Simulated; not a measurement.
Calculated with an electronic-structure code (gas phase, PBE0-D4/def2-TZVP geometries, no zero-point term in ΔE). CCSD(T)/CBS is the MP2 limit (def2-TZVPP, def2-QZVPP) plus CCSD(T) − MP2 in def2-TZVPP, frozen cores. For Ge, Se outer-core shells are correlated without core-valence functions, which leaves a few kJ/mol of doubt a bond. Scalar relativity is left out up to krypton. Each species was taken in one conformer, which may not be the lowest.

Consider the ligand exchange at a Ge–C bond: `F/C=[CH]\[GeH2][F]` + `C[SeH]` → `C[Se][GeH2][F]` + `C=CF`.

| species | MP2/def2-QZVPP energy (Eh) |
| --- | --- |
| `F/C=[CH]\[GeH2][F]` | -2353.89528 |
| `C[SeH]` | -2440.87601 |
| `C[Se][GeH2][F]` | -4617.20875 |
| `C=CF` | -177.58811 |

Problem. Work out ΔE.

Solution. ΔE = (-4617.20875) + (-177.58811) − (-2353.89528) − (-2440.87601) = -0.02557 Eh = -0.70 eV. CCSD(T)/CBS gives -0.69 eV.

Largest T1 diagnostic among the species: 0.012.

Wall times of runs on species here: CCSD(T)/def2-TZVPP single point (4 runs), 9 s to 3 min each. They ran on 2 to 4 threads of Arm Neoverse V1 or Intel Xeon Platinum 8581C (where recorded). Some shared hosts; development build.
